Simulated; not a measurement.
All-electron atom: Ne IX in [He]. Method: Dirac Kohn-Sham, exchange-only LDA, spin-unpolarised, spherical densities, finite nucleus; Fermi nuclear charge, rms radius 3.0055 fm; computed with a radial shooting solver on a logarithmic mesh with Libxc functionals.

Normalised radial functions P(r) = r R(r) (large component), r in bohr:

r          1s1/2    2s1/2
0.005016  0.2929   0.0954
0.00669   0.3839   0.1250
0.008995  0.5040   0.1640
0.012     0.6519   0.2120
0.01613   0.8404   0.2729
0.02151   1.0616   0.3438
0.02869   1.3174   0.4247
0.03858   1.6045   0.5127
0.05145   1.8829   0.5919
0.06862   2.1193   0.6452
0.09226   2.2595   0.6422
0.1231    2.2332   0.5448
0.1654    1.9949   0.3091
0.2207    1.5696  -0.0661
0.2943    1.0416  -0.5451
0.3957    0.5396  -1.0196
0.5278    0.2094  -1.2820
0.7039    0.0543  -1.2107
0.9464    0.0078  -0.8326
1.262     0.0006  -0.3992
1.697     0.0000  -0.1152
2.263     0.0000  -0.0184

1s1/2: eigenvalue -1127.1 eV, 0 radial nodes, <r> = 0.157 bohr, 90 % of the charge inside 0.280 bohr. 2s1/2 (empty): eigenvalue -245.55 eV, 1 radial node at r = 0.211 bohr, <r> = 0.670 bohr, 90 % of the charge inside 1.03 bohr.

Cost: the run behind this took 0.02 s of wall time on one thread of Arm Neoverse V2. The host was shared with other jobs.
